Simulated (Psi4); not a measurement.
Here is a job for Psi4.
```
memory 2 GB

molecule mol {
1 1
O    -0.051685    0.007582   -1.622180
C     0.028890   -0.021204   -0.402282
S    -0.022332    0.026657    1.103045
H     0.597450   -0.359945   -2.257586
}

set {
  basis 3-21g
  reference rks
}

energy('pbe0')
print_variables()
```

What does this run give for the nuclear repulsion energy, total energy?


```json
{
  "nuclear_repulsion_energy": "87.7285 Eh",
  "total_energy": "-508.8828 Eh"
}
```
